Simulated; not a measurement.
Hf(C6H5F)2 (C₁₂H₁₀F₂Hf). Total charge 0; singlet. Geometry r2SCAN-D4/def2-SVP.

```xyz
25

Hf    0.165    0.109   -0.282
C    -0.741   -0.957   -2.336
F    -0.134   -1.067   -3.533
C    -0.486   -1.942   -1.359
C    -1.141   -1.806   -0.064
C    -2.016   -0.701    0.175
C    -2.134    0.353   -0.780
C    -1.468    0.227   -2.064
H     0.108   -2.821   -1.612
H    -1.027   -2.594    0.682
H    -2.536   -0.624    1.132
H    -2.782    1.209   -0.589
H    -1.587    0.979   -2.845
C     0.892   -0.179    2.000
F     0.497   -1.110    2.884
C     1.991   -0.465    1.150
C     2.461    0.599    0.281
C     1.793    1.851    0.246
C     0.597    2.066    0.995
C     0.144    1.019    1.898
H     2.536   -1.403    1.261
H     3.338    0.424   -0.346
H     2.155    2.636   -0.424
H     0.098    3.036    0.991
H    -0.725    1.162    2.542
```

In the def2 sets Hf takes a core potential; there is no spin–orbit coupling. The restricted singlet is unstable towards broken spin symmetry in Hartree–Fock (as tested in another run); at PBE-D4/def2-TZVP, r2SCAN-D4/def2-TZVP, PBE0-D4/def2-SVP, PBE0-D4/def2-TZVP this wasn't settled.

(1) Estimate the orbital energies around the gap (eV) with PBE-D4/def2-SVP, PBE-D4/def2-TZVP, r2SCAN-D4/def2-TZVP, PBE0-D4/def2-SVP, PBE0-D4/def2-TZVP.

Answers

(1) 
| orbital | PBE-D4/def2-SVP | PBE-D4/def2-TZVP | r2SCAN-D4/def2-TZVP | PBE0-D4/def2-SVP | PBE0-D4/def2-TZVP |
| --- | --- | --- | --- | --- | --- |
| HOMO−5 | -7.38 | -7.38 | -7.64 | -8.60 | -8.55 |
| HOMO−4 | -7.14 | -7.16 | -7.42 | -8.40 | -8.36 |
| HOMO−3 | -6.85 | -6.91 | -7.17 | -8.14 | -8.13 |
| HOMO−2 | -6.73 | -6.79 | -7.06 | -8.03 | -8.03 |
| HOMO−1 | -3.69 | -3.72 | -3.74 | -4.42 | -4.38 |
| HOMO | -3.66 | -3.69 | -3.71 | -4.38 | -4.35 |
| LUMO | -2.22 | -2.30 | -2.11 | -1.36 | -1.40 |
| LUMO+1 | -1.60 | -1.66 | -1.56 | -0.96 | -0.97 |
| LUMO+2 | -1.50 | -1.55 | -1.43 | -0.81 | -0.82 |
| LUMO+3 | -0.15 | -0.37 | 0.16 | 0.56 | 0.32 |
| LUMO+4 | 0.39 | 0.35 | 0.86 | 1.12 | 1.24 |
| LUMO+5 | 0.57 | 0.82 | 1.43 | 1.27 | 1.58 |

Wall-clock times with 25 atoms in the input: PBE-D4/def2-SVP single point, 7 s; PBE0-D4/def2-SVP single point, 13 s; PBE-D4/def2-TZVP single point, 16 s; r2SCAN-D4/def2-TZVP single point, 33 s; PBE0-D4/def2-TZVP single point, 34 s. They ran on 4 threads of Arm Neoverse V2. Launch command: `dft run in.yaml --threads 4 --pin off --events-out ev --progress --plain --max-ram 6963MiB`. The times give a sense of scale, and aren't a controlled comparison. The hosts were shared, so the times are rough. The program was a development build.
